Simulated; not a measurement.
The numbers below are computed, except where a source is named.
Species: the mendelevium ion Md2+. Configuration: [Rn] 5f12 7s1 (not the ground configuration).

Code: a radial shooting solver on a logarithmic mesh with Libxc functionals. Model: Dirac Kohn-Sham, RPBE, spin-unpolarised, spherical densities, finite nucleus; open shells fill j = l - 1/2 first; Fermi nuclear charge, rms radius 5.89 fm (estimated from 0.836 A^(1/3) + 0.57 fm).

Energy parts (hartree):
| part | energy |
|---|---|
| total | -35811.1847 |
| kinetic | 46425.9876 |
| electron-nucleus | -94770.9351 |
| Hartree | 13105.9399 |
| exchange-correlation | -572.1771 |

Orbitals (lengths in bohr, moments of r in powers of bohr; <r^-3> diverges for s and p1/2; r(90%) holds 90 % of the orbital's charge):
[
 {"orbital": "1s1/2", "occ.": "2", "eigenvalue (hartree)": "-5357.665", "<r^-3>": "-", "r(90%)": "0.0221"},
 {"orbital": "2s1/2", "occ.": "2", "eigenvalue (hartree)": "-1038.632", "<r^-3>": "-", "r(90%)": "0.0777"},
 {"orbital": "2p1/2", "occ.": "2", "eigenvalue (hartree)": "-1006.474", "<r^-3>": "-", "r(90%)": "0.0666"},
 {"orbital": "2p3/2", "occ.": "4", "eigenvalue (hartree)": "-780.1767", "<r^-3>": "49880", "r(90%)": "0.0819"},
 {"orbital": "3s1/2", "occ.": "2", "eigenvalue (hartree)": "-270.2482", "<r^-3>": "-", "r(90%)": "0.189"},
 {"orbital": "3p1/2", "occ.": "2", "eigenvalue (hartree)": "-255.1530", "<r^-3>": "-", "r(90%)": "0.181"},
 {"orbital": "3p3/2", "occ.": "4", "eigenvalue (hartree)": "-201.7520", "<r^-3>": "12900", "r(90%)": "0.209"},
 {"orbital": "3d3/2", "occ.": "4", "eigenvalue (hartree)": "-178.0221", "<r^-3>": "2318", "r(90%)": "0.186"},
 {"orbital": "3d5/2", "occ.": "6", "eigenvalue (hartree)": "-167.8428", "<r^-3>": "1678", "r(90%)": "0.194"},
 {"orbital": "4s1/2", "occ.": "2", "eigenvalue (hartree)": "-72.94155", "<r^-3>": "-", "r(90%)": "0.393"},
 {"orbital": "4p1/2", "occ.": "2", "eigenvalue (hartree)": "-65.86278", "<r^-3>": "-", "r(90%)": "0.393"},
 {"orbital": "4p3/2", "occ.": "4", "eigenvalue (hartree)": "-51.30179", "<r^-3>": "3585", "r(90%)": "0.448"},
 {"orbital": "4d3/2", "occ.": "4", "eigenvalue (hartree)": "-40.14300", "<r^-3>": "616.8", "r(90%)": "0.449"},
 {"orbital": "4d5/2", "occ.": "6", "eigenvalue (hartree)": "-37.57268", "<r^-3>": "433.0", "r(90%)": "0.464"},
 {"orbital": "4f5/2", "occ.": "6", "eigenvalue (hartree)": "-22.86911", "<r^-3>": "112.9", "r(90%)": "0.456"},
 {"orbital": "4f7/2", "occ.": "8", "eigenvalue (hartree)": "-22.15081", "<r^-3>": "104.2", "r(90%)": "0.463"},
 {"orbital": "5s1/2", "occ.": "2", "eigenvalue (hartree)": "-17.38505", "<r^-3>": "-", "r(90%)": "0.785"},
 {"orbital": "5p1/2", "occ.": "2", "eigenvalue (hartree)": "-14.43524", "<r^-3>": "-", "r(90%)": "0.813"},
 {"orbital": "5p3/2", "occ.": "4", "eigenvalue (hartree)": "-10.63427", "<r^-3>": "929.4", "r(90%)": "0.929"},
 {"orbital": "5d3/2", "occ.": "4", "eigenvalue (hartree)": "-6.31654", "<r^-3>": "137.8", "r(90%)": "1.03"},
 {"orbital": "5d5/2", "occ.": "6", "eigenvalue (hartree)": "-5.75522", "<r^-3>": "94.71", "r(90%)": "1.08"},
 {"orbital": "6s1/2", "occ.": "2", "eigenvalue (hartree)": "-3.00953", "<r^-3>": "-", "r(90%)": "1.73"},
 {"orbital": "6p1/2", "occ.": "2", "eigenvalue (hartree)": "-2.11523", "<r^-3>": "-", "r(90%)": "1.94"},
 {"orbital": "6p3/2", "occ.": "4", "eigenvalue (hartree)": "-1.50934", "<r^-3>": "137.2", "r(90%)": "2.33"},
 {"orbital": "5f5/2", "occ.": "6", "eigenvalue (hartree)": "-1.01167", "<r^-3>": "13.74", "r(90%)": "1.62"},
 {"orbital": "5f7/2", "occ.": "6", "eigenvalue (hartree)": "-0.92872", "<r^-3>": "12.25", "r(90%)": "1.69"},
 {"orbital": "7s1/2", "occ.": "1", "eigenvalue (hartree)": "-0.64567", "<r^-3>": "-", "r(90%)": "4.44"},
 {"orbital": "6d3/2", "occ.": "0", "eigenvalue (hartree)": "-0.58935", "<r^-3>": "9.538", "r(90%)": "3.63"},
 {"orbital": "6d5/2", "occ.": "0", "eigenvalue (hartree)": "-0.55202", "<r^-3>": "6.165", "r(90%)": "3.84"},
 {"orbital": "7p1/2", "occ.": "0", "eigenvalue (hartree)": "-0.47357", "<r^-3>": "-", "r(90%)": "5.31"},
 {"orbital": "7p3/2", "occ.": "0", "eigenvalue (hartree)": "-0.40406", "<r^-3>": "17.00", "r(90%)": "6.04"}
]

The highest occupied level is 7s1/2 at -17.569 eV. The electron density at the nucleus is 1.329e+07 e/bohr^3.

Run time: the run behind this took 0.3 s on one thread (processor not recorded).
